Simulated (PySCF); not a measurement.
Al2(mu-Cl)2(Me)4 (C4H12Al2Cl2), SMILES [CH3][Al]([Cl])[CH3].[Al]([CH3])([CH3])[Cl] (of the two monomers; the molecule is their bridged dimer), neutral, multiplicity 1. Atoms are numbered in the order given.

```xyz
20

Al     1.6500     0.0000     0.0014
Al    -1.6500     0.0000     0.0014
Cl     0.0000    -1.6460    -0.0088
C      2.4796     0.0000     1.7603
H      3.1191     0.8876     1.8997
H      1.7299     0.0000     2.5673
H      3.1191    -0.8876     1.8997
C      2.5027     0.0000    -1.7464
H      3.1441     0.8876    -1.8773
H      3.1441    -0.8876    -1.8773
H      1.7637     0.0000    -2.5632
Cl     0.0000     1.6460    -0.0088
C     -2.4796     0.0000     1.7603
H     -3.1191     0.8876     1.8997
H     -3.1191    -0.8876     1.8997
H     -1.7299     0.0000     2.5673
C     -2.5027     0.0000    -1.7464
H     -3.1441     0.8876    -1.8773
H     -1.7637     0.0000    -2.5632
H     -3.1441    -0.8876    -1.8773
```

Geometry optimised at PBE0-D3(BJ)/def2-SVP. The isomer is the one that the SMILES or the coordinates give; other isomers of the formula were not compared.

Level of theory: TDA-PBE/def2-SVP (PySCF 2.14.0).

Vertical excitations.  State labels are in the subgroup C2v.

Computed UV-visible absorptions:
```csv
state,symmetry,energy (eV),λ (nm),f,main pairs
S1,B2,6.03,206,0.000,HOMO→LUMO 100 %
S2,A2,6.31,196,0.000,HOMO−1→LUMO 100 %
S3,A1,6.50,191,0.121,HOMO→LUMO+1 95 %
S4,B1,6.72,184,0.000,HOMO−1→LUMO+1 90 %
S5,B1,6.87,181,0.000,HOMO→LUMO+2 96 %
S6,A2,7.05,176,0.000,HOMO−2→LUMO 99 %
S7,A1,7.15,173,0.009,HOMO−1→LUMO+2 90 %
S8,A1,7.37,168,0.017,HOMO→LUMO+4 90 %
S9,B1,7.43,167,0.105,HOMO−2→LUMO+1 97 %
S10,B1,7.47,166,0.000,HOMO→LUMO+3 90 %
T1,B2,5.87,211,0,HOMO→LUMO 100 %
T2,A2,6.13,202,0,HOMO−1→LUMO 99 %
T3,A1,6.18,201,0,HOMO→LUMO+1 99 %
T4,B1,6.44,192,0,HOMO−1→LUMO+1 96 %
```
Triplets are in the Tamm–Dancoff approximation.
